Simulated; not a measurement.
Program: an electronic-structure code. Geometries: PBE0-D4/def2-TZVP. ΔE: electronic, gas phase. CBS: MP2 limit from def2 TZ/QZ plus the TZ coupled-cluster correction, frozen cores. This one scheme is used for every species. DFT in def2-TZVPP. B3LYP here is the variant with VWN-RPA as its local correlation; programs differ in this. Each species was taken in one conformer, which may not be the lowest.

Reaction (ligand exchange at the Si–C bond): `[SiH3]/C=C/[SiH3]` + `C[SiH](N)S` → `C[SiH](S)N[SiH3]` + `C=C[SiH3]`

```json
{"level": "B3LYP-D4", "ΔE (kJ/mol)": "-58.6", "difference from CCSD(T)/CBS": "0.2"}
{"level": "PBE", "ΔE (kJ/mol)": "-46.7", "difference from CCSD(T)/CBS": "12.1"}
{"level": "r2SCAN", "ΔE (kJ/mol)": "-54.9", "difference from CCSD(T)/CBS": "3.9"}
{"level": "PBE0", "ΔE (kJ/mol)": "-50.8", "difference from CCSD(T)/CBS": "8.0"}
{"level": "HF/def2-TZVPP", "ΔE (kJ/mol)": "-63.8", "difference from CCSD(T)/CBS": "-5.0"}
{"level": "SCS-MP2/def2-TZVPP", "ΔE (kJ/mol)": "-61.7", "difference from CCSD(T)/CBS": "-2.9"}
{"level": "CCSD(T)/def2-TZVPP", "ΔE (kJ/mol)": "-59.6", "difference from CCSD(T)/CBS": "-0.8"}
{"level": "HF/CBS(def2)", "ΔE (kJ/mol)": "-64.5", "difference from CCSD(T)/CBS": "-5.7"}
{"level": "MP2/CBS(def2)", "ΔE (kJ/mol)": "-60.1", "difference from CCSD(T)/CBS": "-1.3"}
{"level": "CCSD/CBS(def2)", "ΔE (kJ/mol)": "-59.6", "difference from CCSD(T)/CBS": "-0.8"}
{"level": "CCSD(T)/CBS", "ΔE (kJ/mol)": "-58.8", "difference from CCSD(T)/CBS": "0"}
```

Largest T1 diagnostic among the species: 0.012.

The D4 term adds −5.0 kJ/mol with B3LYP and −3.0 kJ/mol with PBE0; it sums over pairs of atoms, weighted by their polarisabilities, and B3LYP, whose exchange is more repulsive, gets the larger term. From PBE to PBE0 (25 % exact exchange), in def2-TZVPP and without D4, ΔE moves by −4.1 kJ/mol.

CCSD(T)/CBS has its own doubt, a few kJ/mol and more with outer-core shells, so smaller differences from it don't rank the levels.

Wall times of runs on species here (9 to 14 atoms): PBE0-D4/def2-TZVPP single point (4 runs), 1.9 to 3.9 s each on 2 to 4 threads, plus one NVIDIA H100 GPU for one of the runs; PBE0-D4/def2-TZVP vibrational analysis (2 runs), 58 to 65 s each on 2 threads, plus one NVIDIA H100 GPU for one of the runs. They ran on AMD EPYC 7R13 or Arm Neoverse V2 (where recorded). Some hosts and some GPUs were shared, and the program was a development build.
